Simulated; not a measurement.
The numbers below are computed, except where a source is named.
P, configuration [Ne] 3s2 3p2.5 4f0.5 (fractional occupations, a model configuration). Code: a radial shooting solver on a logarithmic mesh with Libxc functionals. Model: non-relativistic Kohn-Sham, LDA (Slater exchange, Perdew-Wang correlation), spin-polarised, spherical densities, point nucleus; open shells are filled with parallel spins first.

Normalised radial functions P(r) = r R(r), r in bohr:

```
   r/bohr * 3s up, o 3p down (the largest magnitude, 0.794, reaches the edge; | marks zero, & curves that meet)
  0.01932                             o    *
   0.0266                             |o    *
  0.03664                             |o     *
  0.05045                             | o    *
  0.06948                             |  o   *
  0.09569                             |   o*
   0.1318                             |*    o
   0.1815                        *    |        o
   0.2499                   *         |         o
   0.3442                *            |         o
   0.4739                   *         |      o
   0.6475                            *o
   0.8917                   o         |            *
    1.228          o                  |                       *
    1.691      o                      |                          *
    2.329        o                    |                   *
    3.207              o              |         *
    4.416                     o       |  *
    6.082                          o  |*
    8.376                            o*
    11.53                             &
    15.76                             &
     21.7                             &
    29.88                             &
    41.15                             &
    56.67                             &
    78.05                             &
```

3s up: eigenvalue -18.619 eV, 2 radial nodes at r = 0.139, 0.659 bohr, <r> = 1.86 bohr, 90 % of the charge inside 2.81 bohr. 3p down (empty): eigenvalue -7.897 eV, 1 radial node at r = 0.639 bohr, <r> = 2.31 bohr, 90 % of the charge inside 3.65 bohr.

Cost: the run behind this took 0.14 s (wall time) on one thread of Arm Neoverse V2. The host was shared, so the time is rough.
